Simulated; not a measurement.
Lr14+, configuration [Hg] 5f8 6p1.

Method: Dirac Kohn-Sham, PBE, spin-unpolarised, spherical densities, point nucleus; open shells are shared between the two j in proportion to 2j + 1; computed with a radial shooting solver on a logarithmic mesh with Libxc functionals.

Energy parts (Ry):
part                        energy
total                  -75450.8610
kinetic                100388.3016
electron-nucleus      -200489.2403
Hartree                 25819.0865
exchange-correlation    -1169.0088

Orbitals (lengths in bohr, moments of r in powers of bohr; r(90%) holds 90 % of the orbital's charge):
\begin{tabular}{lrrr}
orbital & occ. & eigenvalue (Ry) & r(90%) \\ \hline
1s1/2 & 2 & -11327.73 & 0.0214 \\
2s1/2 & 2 & -2228.921 & 0.0750 \\
2p1/2 & 2 & -2155.466 & 0.0643 \\
2p3/2 & 4 & -1652.271 & 0.0801 \\
3s1/2 & 2 & -596.7327 & 0.183 \\
3p1/2 & 2 & -563.7561 & 0.175 \\
3p3/2 & 4 & -444.3837 & 0.204 \\
3d3/2 & 4 & -395.4117 & 0.181 \\
3d5/2 & 6 & -373.1088 & 0.189 \\
4s1/2 & 2 & -176.0369 & 0.380 \\
4p1/2 & 2 & -160.7852 & 0.380 \\
4p3/2 & 4 & -127.9009 & 0.435 \\
4d3/2 & 4 & -104.7202 & 0.435 \\
4d5/2 & 6 & -99.00359 & 0.450 \\
4f5/2 & 6 & -68.48629 & 0.439 \\
4f7/2 & 8 & -66.86737 & 0.446 \\
5s1/2 & 2 & -56.02900 & 0.749 \\
5p1/2 & 2 & -49.62096 & 0.774 \\
5p3/2 & 4 & -40.70118 & 0.883 \\
5d3/2 & 4 & -31.43575 & 0.960 \\
5d5/2 & 6 & -30.07774 & 0.993 \\
5f5/2 & 3.42857 & -19.27477 & 1.20 \\
5f7/2 & 4.57143 & -18.99786 & 1.21 \\
6s1/2 & 2 & -22.37634 & 1.45 \\
6p1/2 & 0.333333 & -19.99370 & 1.53 \\
6p3/2 & 0.666667 & -17.62654 & 1.72 \\
\end{tabular}

The highest occupied level is 6p3/2 at -239.82 eV. The density falls to 0.001 e/bohr^3 at r = 2.24 bohr. For comparison, the ionisation energy in NIST's Atomic Spectra Database is 290 eV (theoretical). In exact Kohn-Sham theory the highest level is minus the ionisation energy, but local and semilocal functionals leave it too shallow, through self-interaction and a potential that decays too fast; potentials with the right tail come closer.

Beside tabulated values, note that spin-unpolarised runs miss the spin-polarisation part of the exchange energy of open shells.

Run time: the run behind this took 0.2 s (wall time) on one thread (processor not recorded).
